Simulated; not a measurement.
The numbers below are computed, except where a source is named.
Problem. These are the eigenvalues of the occupied orbitals of an atom or ion with whole-number occupations (hartree). Level of theory: Dirac Kohn-Sham, PBE, spin-unpolarised, spherical densities, point nucleus (a radial shooting solver on a logarithmic mesh with Libxc functionals).

orbital  eigenvalue
1s1/2     -4981.000
2s1/2     -955.8009
2p1/2     -923.0675
2p3/2     -729.2876
3s1/2     -248.4391
3p1/2     -233.6579
3p3/2     -188.2610
3d3/2     -165.6524
3d5/2     -156.8130
4s1/2     -67.92927
4p1/2     -61.16647
4p3/2     -48.95196
4d3/2     -38.44203
4d5/2     -36.25356
4f5/2     -22.41347
4f7/2     -21.81331
5s1/2     -17.92190
5p1/2     -15.17315
5p3/2     -12.04482
5d3/2      -8.04383
5d5/2      -7.57105
6s1/2      -4.88987
6p1/2      -4.00069
6p3/2      -3.37461
5f5/2      -3.13907
5f7/2      -3.06266

Which element is it, and in what charge state? The configuration may be excited. Open shells, if any, are shared by 2j + 1.

Solution. Z = 98, californium, charge +6: Cf6+ in [Rn] 5f6. The list shows which subshells hold electrons but not how many an open one holds; the 1s level, -4981 hartree, gives Z - s = 99.8 by -(Z - s)^2/2, which with screening and relativity narrows Z to a few neighbours, and the depths of the outer levels then fix element, charge and occupations together.

Time and hardware: the run behind this needed 0.22 s of wall time on one thread (processor not recorded).
